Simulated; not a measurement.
Born–Oppenheimer molecular dynamics of C2H4AlNOS (10 atoms, charge 0, multiplicity 1). It starts from a relaxed structure.

The calculation used RKS r2SCAN/STO-3G.

* ensemble: NVT, Nosé–Hoover chain
* time step: 0.5 fs
* steps asked: 250
* set temperature: 1000 K
* thermostat: time constant 100 fs, chain length 3 (defaults)
* seed: 721285

First frame:

```xyz
10
Properties=species:S:1:pos:R:3
N -0.062 0.808 2.453
C 0.059 0.520 1.162
O -0.598 -0.695 0.809
C -0.506 -1.091 -0.625
Al 0.505 0.200 -1.624
S 0.954 1.526 -0.075
H 0.469 1.730 2.575
H -1.553 -1.215 -0.973
H -0.068 -2.111 -0.631
H 0.883 0.275 -3.069
```

(1) What does the run give?

(2) What happens to the structure?

(3) How do temperature and energy run in time?

Answers

(1) The run went to its last step.

```yaml
steps_done: 250
time_covered: 125 fs
mean_temperature_over_the_second_half: 612 K
spread_of_the_potential_energy_over_the_second_half: 14.5 meV per atom
mean_potential_energy_of_the_second_half_above_the_start: 66.1 meV per atom
```

The conserved energy stayed within 0.93 meV per atom of its start (net change 0.44 meV per atom), so the integration is sound. The mean temperature of the second half is 39 % below the set value. A run of 0.12 ps of so small a system gives no equilibrium averages. Limits of this set-up: minimal basis.

(2) The same pairs are bonded in the first frame and the last. Pairs count as bonded within 1.25 times the sum of covalent radii (0.12 Å more for H–H). Another seed would give other details.

(3) 
```csv
time (fs),T (K),potential energy less start (eV),conserved less start (meV/atom)
0.0,1000,0.000,0.00
10.0,460,0.563,0.35
20.0,455,0.575,0.32
30.0,432,0.615,0.55
40.0,752,0.302,0.29
50.0,562,0.527,0.58
60.0,471,0.648,0.55
70.0,390,0.774,0.66
80.0,724,0.470,0.30
90.0,675,0.576,0.42
100.0,766,0.527,0.20
110.0,558,0.797,0.35
120.0,948,0.449,0.01
```

The run took 8.6 min on 1 thread of Intel(R) Xeon(R) Platinum 8488C (Sapphire Rapids), with other jobs on the host, peak memory 0.12 GiB.
